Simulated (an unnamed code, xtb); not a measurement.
One start relaxed at several levels (xtb for GFN2-xTB, else the unnamed code in def2-TZVP with def2 ECPs; the unnamed code runs restricted): Cd(CH3)2, start shape: bent 150.

```xyz
9

Cd    -0.1720    -0.3646    -0.3838
C     -0.1097     1.5248    -1.4009
H      0.2215     2.2995    -0.7095
H      0.5854     1.4644    -2.2383
H     -1.1045     1.7710    -1.7722
C      0.1091    -1.5261     1.3995
H     -0.1359    -2.5687     1.1970
H      1.1480    -1.4534     1.7211
H     -0.5418    -1.1468     2.1872
```
Charge 0, spin multiplicity 1.

Bonds are judged by distance (1.2 times the sum of covalent radii, 1.32 for bridging hydrogen, 1.5 where pieces are held stiffly; atoms across a flat four-ring of two O, N, S or halogen bridges, and doubly bridged s-block atoms, are not joined).

```
level                                                      first stationary point  lowering from it (kcal/mol)         final structure  point group  C–Cd bonds (Å)   C–H bonds (Å)  lowest mode (cm⁻¹)  rough cost (core-s, shared machine)
----------  ---------------------------------------------------------------------  ---------------------------  ----------------------  -----------  --------------  --------------  ------------------  -----------------------------------
GFN2-xTB              not proven a minimum (small imaginary modes left: 13i cm⁻¹)                          0.0  same bonds, bent, 150°           Cs  2.211 to 2.212  1.087 to 1.094                 13i                                    -
PBE-D3(BJ)  very flat minimum (lowest mode 6i cm⁻¹; its symmetry is not resolved)                          0.0                       …            …               …               …                  6i                                  100
```

Task: Estimate the withheld PBE-D3(BJ) entries.

Result: 
- PBE-D3(BJ), final structure: same bonds, linear
- PBE-D3(BJ), point group: D3d
- PBE-D3(BJ), C–Cd bonds (Å): 2.125
- PBE-D3(BJ), C–H bonds (Å): 1.099
